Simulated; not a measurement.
Species: neutral xenon. Configuration: [Xe]. Method: scalar-relativistic Kohn-Sham, Wu-Cohen GGA, spin-polarised, spherical densities, point nucleus; computed with a radial shooting solver on a logarithmic mesh with Libxc functionals.

Local quantities along the radius. ELF = 1/(1 + alpha^2) is the electron localisation function; alpha = (tau - tau_W)/tau_unif compares the Pauli kinetic energy density with that of the uniform gas (summed over spins). tau is taken from the large components.

| r (bohr) | ELF | alpha |
|---|---|---|
| 0.0009299 | 0.999 | 0.02363 |
| 0.001074 | 0.999 | 0.02355 |
| 0.00124 | 0.999 | 0.02360 |
| 0.001432 | 0.999 | 0.02381 |
| 0.001654 | 0.999 | 0.02420 |
| 0.001895 | 0.999 | 0.02474 |
| 0.002189 | 0.999 | 0.02554 |
| 0.002528 | 0.999 | 0.02662 |
| 0.002919 | 0.999 | 0.02804 |
| 0.003372 | 0.999 | 0.02988 |
| 0.003894 | 0.999 | 0.03226 |
| 0.004497 | 0.999 | 0.03533 |
| 0.005193 | 0.998 | 0.03934 |
| 0.005998 | 0.998 | 0.04460 |
| 0.006871 | 0.997 | 0.05116 |
| 0.007936 | 0.996 | 0.06051 |
| 0.009165 | 0.995 | 0.07344 |
| 0.01058 | 0.992 | 0.09173 |
| 0.01222 | 0.986 | 0.1183 |
| 0.01412 | 0.976 | 0.1578 |
| 0.0163 | 0.955 | 0.2181 |
| 0.01883 | 0.911 | 0.3117 |
| 0.02174 | 0.827 | 0.4570 |
| 0.02491 | 0.696 | 0.6604 |
| 0.02877 | 0.526 | 0.9499 |
| 0.03323 | 0.386 | 1.261 |
| 0.03837 | 0.322 | 1.450 |
| 0.04432 | 0.341 | 1.390 |
| 0.05118 | 0.436 | 1.137 |
| 0.05911 | 0.574 | 0.8611 |
| 0.06826 | 0.691 | 0.6693 |
| 0.07884 | 0.747 | 0.5814 |
| 0.09032 | 0.739 | 0.5942 |
| 0.1043 | 0.653 | 0.7292 |
| 0.1205 | 0.492 | 1.017 |
| 0.1391 | 0.352 | 1.358 |
| 0.1607 | 0.334 | 1.414 |
| 0.1856 | 0.451 | 1.103 |
| 0.2143 | 0.626 | 0.7729 |
| 0.2475 | 0.739 | 0.5942 |
| 0.2858 | 0.759 | 0.5630 |
| 0.3275 | 0.672 | 0.6979 |
| 0.3782 | 0.417 | 1.182 |
| 0.4368 | 0.207 | 1.960 |
| 0.5044 | 0.249 | 1.739 |
| 0.5825 | 0.529 | 0.9445 |
| 0.6727 | 0.734 | 0.6018 |
| 0.7769 | 0.765 | 0.5538 |
| 0.8973 | 0.686 | 0.6772 |
| 1.036 | 0.502 | 0.9969 |
| 1.187 | 0.320 | 1.457 |
| 1.371 | 0.267 | 1.656 |
| 1.583 | 0.400 | 1.224 |
| 1.829 | 0.640 | 0.7497 |
| 2.112 | 0.781 | 0.5294 |
| 2.439 | 0.808 | 0.4868 |
| 2.817 | 0.764 | 0.5551 |
| 3.253 | 0.650 | 0.7338 |
| 3.757 | 0.458 | 1.087 |
| 4.304 | 0.254 | 1.715 |
| 4.971 | 0.099 | 3.012 |
| 5.741 | 0.028 | 5.862 |
| 6.63 | 0.006 | 13.02 |
| 7.657 | 0.001 | 33.78 |

On this mesh the ELF has minima near r = 0.038, 0.16, 0.44, 1.4 bohr, which separate the shells, and maxima near 0.0011 (1.00), 0.079 (0.75), 0.29 (0.76), 0.78 (0.77), 2.4 (0.81).

Time and hardware: the run behind this took 0.3 s on one thread (processor not recorded).
